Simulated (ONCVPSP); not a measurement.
**Scattering properties, ONCV potential for niobium (Nb)**

* Element: niobium (Nb)
* Generator: ONCVPSP 4.0.1
* Type: optimised norm-conserving Vanderbilt (ONCV)
* Functional: LDA (Perdew-Wang 92)
* Relativity: scalar-relativistic
* Frozen core: [Ar] 3d10
* Valence charge: 13
* Reference configuration: 4s2 4p6 4d4 5p1
* Partial waves: 4s: rc 1.55 bohr, ncon 4, nbas 9, qcut 6 1/bohr, 3 projectors, debl 0.6 Ha; 4p+5p: rc 2.15 bohr, ncon 4, nbas 9, qcut 5 1/bohr, 2 projectors; 4d: rc 1.80 bohr, ncon 4, nbas 9, qcut 4.7 1/bohr, 1 projector
* Local potential: polynomial inside 1.05 bohr (lpopt 5, dvloc0 3 Ha)
* Core correction: Teter function, fcfact 3.75, rcfact 1.15

In the s channel the program set the typed energies aside and used -2.194, 0.250, 0.850 Ha.

The phase is arctan(r·R′/R) of the radial function R(r), unwrapped; energies in Ha, scanned from -4 to 5 Ha. A pole is an energy at which the radial function vanishes at the test radius. The pseudo phase is shifted by a multiple of π to meet the all-electron one at the reference energy, and phase errors are pseudo minus all-electron; the curves can meet again beyond the range given. Levels narrower than the energy grid can be missing from the lists of poles.

Problem. For each channel, where are the poles, and over which energies does the pseudopotential scatter like the atom?

Solution.

```tsv
channel	radius (bohr)	reference energy (Ha)	poles, all-electron	poles, pseudo	unbroken range about the reference energy with phases within 0.05 rad	phase error 1 Ha above the reference energy (rad)
s	1.57	-2.19	-1.11	-1.11	the whole range	-0.000
p	2.18	-0.07	-1.09, 3.78	-1.09, 3.71	the whole range	-0.001
d	1.83	-0.16	1.15	1.18	below 2.7	+0.003
```

Phases in the p channel:

| E (Ha) | all-electron | pseudo |
| --- | --- | --- |
| -3.98 | 1.350 | 1.350 |
| -3.74 | 1.338 | 1.338 |
| -3.50 | 1.324 | 1.324 |
| -3.26 | 1.307 | 1.307 |
| -3.02 | 1.286 | 1.286 |
| -2.78 | 1.259 | 1.259 |
| -2.54 | 1.222 | 1.222 |
| -2.30 | 1.164 | 1.164 |
| -2.06 | 1.062 | 1.062 |
| -1.82 | 0.813 | 0.813 |
| -1.58 | -0.169 | -0.169 |
| -1.34 | -1.274 | -1.274 |
| -1.10 | -1.563 | -1.563 |
| -0.86 | -1.690 | -1.690 |
| -0.62 | -1.778 | -1.778 |
| -0.38 | -1.859 | -1.859 |
| -0.14 | -1.952 | -1.952 |
| 0.10 | -2.077 | -2.077 |
| 0.34 | -2.274 | -2.274 |
| 0.58 | -2.618 | -2.618 |
| 0.82 | -3.179 | -3.179 |
| 1.06 | -3.744 | -3.745 |
| 1.30 | -4.091 | -4.093 |
| 1.54 | -4.285 | -4.287 |
| 1.78 | -4.402 | -4.404 |
| 2.02 | -4.480 | -4.482 |
| 2.26 | -4.536 | -4.538 |
| 2.50 | -4.578 | -4.580 |
| 2.74 | -4.612 | -4.614 |
| 2.98 | -4.640 | -4.643 |
| 3.22 | -4.665 | -4.668 |
| 3.46 | -4.686 | -4.690 |
| 3.70 | -4.706 | -4.711 |
| 3.94 | -4.725 | -4.731 |
| 4.18 | -4.744 | -4.752 |
| 4.42 | -4.763 | -4.774 |
| 4.66 | -4.783 | -4.798 |
| 4.90 | -4.805 | -4.826 |

Run time: the ONCVPSP run behind this took 4.2 s of wall time on one thread (processor not recorded).
